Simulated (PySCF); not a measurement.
Predicted spectroscopic data

PySCF calculation with GFN2-xTB geometry, B3LYP/pcJ-1 coupling constants (spin–dipole term left out of most H,H and C,H couplings) and shieldings: GIAO PBE0/pcSseg-1; rapidly exchanging positions averaged, no relativistic terms, in vacuum, a single conformation.

Scale: ¹H, ¹³C against TMS (reference shieldings calculated alike). Multiplet labels drop J under 1 Hz and among equivalent protons, and merge close values. Unscaled 3J(H,H) run several per cent high. Splittings of carbon signals by F and P are missing where no couplings were computed. Where no couplings were computed, multiplicities follow the n + 1 count of equivalent neighbours, and m marks all less simple cases (inequivalent or close neighbours, rings, F or P nearby). One-bond C–F couplings are unscaled and too large by tens of Hz. Acid and N–H amide carbonyl carbons lie up to 10 ppm further downfield in solution (hydrogen bonding). Shifts are as computed. Against solution values, carbons near 30 ppm lie about +3 ppm off and those near 130 ppm about +5 ppm. Of 1211 compounds with measured shifts, 218 miss one by over three times the rms of a fit or turn the order of signals round; such compounds aren't used in these exercises. OH and NH positions are gas-phase values without hydrogen bonding to other molecules.

Compound 1 (C4H6O5). ¹H NMR (500 MHz, computed): δ 6.58 (br s, 1H), 5.53 (s, 1H), 5.48 (m, 2H), 5.23 (m, 2H). ¹³C{¹H} NMR (computed): δ 173.0 (C), 95.9 (CH), 92.5 (CH2). Structure: SMILES O=C(O)C1OCOCO1.

Compound 2 (C5H6F2O). ¹H NMR (500 MHz, computed): δ 6.62 (t, J = 82.3 Hz, 1H), 2.39 (t, J = 3.2 Hz, 1H), 2.01 (m, 2H), 0.82 (m, 2H). ¹³C{¹H} NMR (computed): δ 127.3 (CH, t, J = 319.9 Hz), 55.4 (C, t, J = 4.0 Hz), 36.1 (CH2), 6.9 (CH). Structure: SMILES [C@H]12[C@](OC(F)F)(C1)C2.

Compound 3 (C5H6F2O). ¹H NMR (500 MHz, computed): δ 6.11 (m, 1H), 5.01 (m, 1H), 4.99 (m, 1H), 4.62 (m, 1H), 1.24 (m, 1H), 0.98 (m, 1H). ¹³C{¹H} NMR (computed): δ 120.2 (CH), 75.8 (CH), 73.0 (CH2), 31.4 (C), 15.0 (CH2). Structure: SMILES C1[C@@]2([C@H](F)C2)[C@H](F)O1.

Wall-clock times: B3LYP/pcJ-1 indirect spin-spin coupling (14 atoms), 31 s; PBE0/pcSseg-1 NMR shielding (3 runs, 14 to 15 atoms), 19 to 68 s each. They ran on one thread (processor not recorded). This isn't a like-for-like benchmark.
